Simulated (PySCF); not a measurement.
B(H)2(Me)(SH2) (CH₇BS), SMILES BC.S (of its parts, which are bonded in the computed structure), neutral, multiplicity 1.

The structure is a stationary point at PBE0-D3(BJ)/def2-SVP.

Method: PySCF 2.14.0 with TDA-ωB97X/def2-SVPD.

Vertical excitations. The molecule is in vacuum. State labels are in the subgroup Cs.

### Question
Estimate the UV-visible absorptions. (An estimate is asked for; the answer gives what the named calculation found.)

### Answer

| state | symmetry | energy (eV) | λ (nm) | f | main pairs |
|---|---|---|---|---|---|
| S1 | A" | 7.11 | 174 | 0.001 | HOMO−2→LUMO+1 71 %, HOMO−1→LUMO+1 19 % |
| S2 | A' | 7.55 | 164 | 0.015 | HOMO−2→LUMO 45 %, HOMO−1→LUMO 43 % |
| S3 | A" | 7.58 | 163 | 0.005 | HOMO→LUMO 76 %, HOMO→LUMO+2 19 % |
| S4 | A' | 7.71 | 161 | 0.025 | HOMO→LUMO+1 86 % |
| S5 | A" | 7.97 | 156 | 0.015 | HOMO−1→LUMO+1 77 %, HOMO−2→LUMO+1 18 % |
| S6 | A' | 8.04 | 154 | 0.024 | HOMO−2→LUMO 38 %, HOMO−1→LUMO 36 %, HOMO−2→LUMO+2 10 % |
| S7 | A" | 8.24 | 150 | 0.011 | HOMO→LUMO+2 56 %, HOMO→LUMO+8 18 %, HOMO→LUMO 11 % |
| S8 | A' | 8.50 | 146 | 0.008 | HOMO−1→LUMO+2 64 %, HOMO−1→LUMO+8 18 % |
| S9 | A' | 8.87 | 140 | 0.440 | HOMO−2→LUMO+2 66 % |
| S10 | A" | 9.04 | 137 | 0.092 | HOMO→LUMO+4 41 %, HOMO→LUMO+5 30 %, HOMO→LUMO+8 11 %, HOMO→LUMO+7 8 % |
| T1 | A" | 6.62 | 187 | 0 | HOMO−2→LUMO+1 59 %, HOMO−1→LUMO+1 25 % |
| T2 | A' | 7.04 | 176 | 0 | HOMO−2→LUMO 49 %, HOMO−1→LUMO 20 % |
| T3 | A' | 7.40 | 168 | 0 | HOMO→LUMO+1 90 % |
| T4 | A" | 7.49 | 166 | 0 | HOMO→LUMO 32 %, HOMO−1→LUMO+1 29 %, HOMO−2→LUMO+1 17 %, HOMO−5→LUMO+1 6 % |
Triplets are in the Tamm–Dancoff approximation.
